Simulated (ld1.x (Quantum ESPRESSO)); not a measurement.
## An all-electron radial function and its pseudo partner (francium)

Columns: radius, all-electron u(r) and pseudo u(r) of the 7p shell (level -0.61 eV) of francium in the configuration [Rn] 7s1 7p0; PBE, scalar-relativistic, TM semilocal scheme, ld1.x (Quantum ESPRESSO) 7.5.

```json
{"r (bohr)": "0.213", "all-electron": "0.0242", "pseudo": "-0.0080"}
{"r (bohr)": "0.425", "all-electron": "0.0007", "pseudo": "-0.0296"}
{"r (bohr)": "0.638", "all-electron": "-0.0792", "pseudo": "-0.0586"}
{"r (bohr)": "0.850", "all-electron": "-0.0490", "pseudo": "-0.0863"}
{"r (bohr)": "1.062", "all-electron": "0.0250", "pseudo": "-0.1057"}
{"r (bohr)": "1.275", "all-electron": "0.0904", "pseudo": "-0.1132"}
{"r (bohr)": "1.488", "all-electron": "0.1296", "pseudo": "-0.1098"}
{"r (bohr)": "1.700", "all-electron": "0.1427", "pseudo": "-0.0997"}
{"r (bohr)": "1.912", "all-electron": "0.1355", "pseudo": "-0.0876"}
{"r (bohr)": "2.125", "all-electron": "0.1138", "pseudo": "-0.0769"}
{"r (bohr)": "2.338", "all-electron": "0.0828", "pseudo": "-0.0698"}
{"r (bohr)": "2.550", "all-electron": "0.0469", "pseudo": "-0.0671"}
{"r (bohr)": "2.762", "all-electron": "0.0086", "pseudo": "-0.0695"}
{"r (bohr)": "2.975", "all-electron": "-0.0303", "pseudo": "-0.0776"}
{"r (bohr)": "3.188", "all-electron": "-0.0682", "pseudo": "-0.0922"}
{"r (bohr)": "3.400", "all-electron": "-0.1044", "pseudo": "-0.1135"}
{"r (bohr)": "3.613", "all-electron": "-0.1385", "pseudo": "-0.1406"}
{"r (bohr)": "3.825", "all-electron": "-0.1701", "pseudo": "-0.1703"}
{"r (bohr)": "4.038", "all-electron": "-0.1994", "pseudo": "-0.1994"}
{"r (bohr)": "4.250", "all-electron": "-0.2261", "pseudo": "-0.2261"}
{"r (bohr)": "4.462", "all-electron": "-0.2502", "pseudo": "-0.2502"}
{"r (bohr)": "4.675", "all-electron": "-0.2721", "pseudo": "-0.2721"}
{"r (bohr)": "4.888", "all-electron": "-0.2917", "pseudo": "-0.2917"}
{"r (bohr)": "5.100", "all-electron": "-0.3089", "pseudo": "-0.3089"}
{"r (bohr)": "5.313", "all-electron": "-0.3240", "pseudo": "-0.3240"}
{"r (bohr)": "5.525", "all-electron": "-0.3369", "pseudo": "-0.3369"}
```

Q: How many radial nodes do the two functions have?

A: The all-electron 7p function has n − l − 1 = 5 (the table is too coarse to show those close to the nucleus); the pseudo-wave has 0, since the states of the same l below it are removed with the core.

Q: At about which radius was the pseudo-wave matched?

A: 4.10 bohr. The columns agree to 0.0005 from 3.83 bohr on; several derivatives are matched, so the curves merge somewhat inside the radius.

Q: Is the pseudo-wave norm-conserving?

A: Yes: the TM semilocal scheme keeps the norm inside the radius equal to the all-electron one, which fixes the energy derivative of the logarithmic derivative at the level.

Time and hardware: the calculation behind this took 0.8 s of wall time on one thread (processor not recorded).
